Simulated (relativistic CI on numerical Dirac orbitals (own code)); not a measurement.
# Hyperfine structure of Ac LXIV, mass number 227

Computed by Dirac-Coulomb-Breit CI, orbitals from a KLI potential per configuration, a model potential for QED, unscaled Slater integrals (own radial code, finite nucleus).

Configuration list (outside the closed core [Ne]): 3s²3p⁶3d⁸, 3s²3p⁵3d⁹, 3s²3p⁴3d¹⁰, 3s3p⁶3d⁹, 3p⁶3d¹⁰, 3s3p⁵3d¹⁰, 3s²3p⁶3d⁷4s, 3s²3p⁶3d⁷4p, 3s²3p⁴3d⁹4s, 3s²3p⁶3d⁷4d, 3s²3p⁴3d⁹4p, 3s²3p⁵3d⁸4s, 3s²3p⁶3d⁷4f, 3s²3p⁴3d⁹4d, 3s²3p⁵3d⁸4p, 3s3p⁵3d⁹4s. Levels of other configurations are missing.

Nuclear spin I = 3/2, μ = 1.1 μN, Q = 1.74 b (tables of Stone and Pyykkö). The electronic factors are computed for point nuclear moments, without core polarisation or the Bohr-Weisskopf and QED corrections.

```json
{"Level": "3s²3p⁶3d⁸ ³F4", "E (10³ cm⁻¹)": "0.0", "A (GHz)": "54.42", "B (GHz)": "-199"}
{"Level": "3s²3p⁶3d⁸ ³F3", "E (10³ cm⁻¹)": "1296.7", "A (GHz)": "81.29", "B (GHz)": "-88.4"}
{"Level": "3s²3p⁶3d⁸ ³P2", "E (10³ cm⁻¹)": "1396.5", "A (GHz)": "62.89", "B (GHz)": "86.5"}
{"Level": "3s²3p⁶3d⁸ ¹G4", "E (10³ cm⁻¹)": "1443.7", "A (GHz)": "89.3", "B (GHz)": "-529"}
{"Level": "3s²3p⁶3d⁸ ³P1", "E (10³ cm⁻¹)": "1454.5", "A (GHz)": "-13.56", "B (GHz)": "-100"}
{"Level": "3s²3p⁶3d⁸ ³F2", "E (10³ cm⁻¹)": "2666.7", "A (GHz)": "145.1", "B (GHz)": "8.53"}
{"Level": "3s²3p⁵3d⁹ ³F°4", "E (10³ cm⁻¹)": "5062.4", "A (GHz)": "137.7", "B (GHz)": "-1630"}
{"Level": "3s²3p⁵3d⁹ ¹D°2", "E (10³ cm⁻¹)": "5165.5", "A (GHz)": "76.42", "B (GHz)": "897"}
```

Levels with J = 0, under 50 % of one LS term, or S terms without an open s electron are left out. Small factors come from cancelling terms and can be off by tens of per cent or more.

At this charge energies of transitions that change n are usually good to better than 1 %, and those within a shell (Δn = 0) to a few per cent.

(1) Give the hyperfine levels of 3s²3p⁶3d⁸ ³F4 relative to its centre of gravity.

Results:

(1) With K = F(F + 1) − I(I + 1) − J(J + 1), E = AK/2 + B[¾K(K + 1) − I(I + 1)J(J + 1)]/[2I(2I − 1)J(2J − 1)]: F = 5/2: -505.8, F = 7/2: -178.6, F = 9/2: 114.3, F = 11/2: 276.8 GHz.

LS names give the leading component of a level, which can be under half, so a name can repeat, a term be missing and a line seem to break the LS rules.

Run time: the run behind this took 1.5 s (wall time) on one thread (processor not recorded).
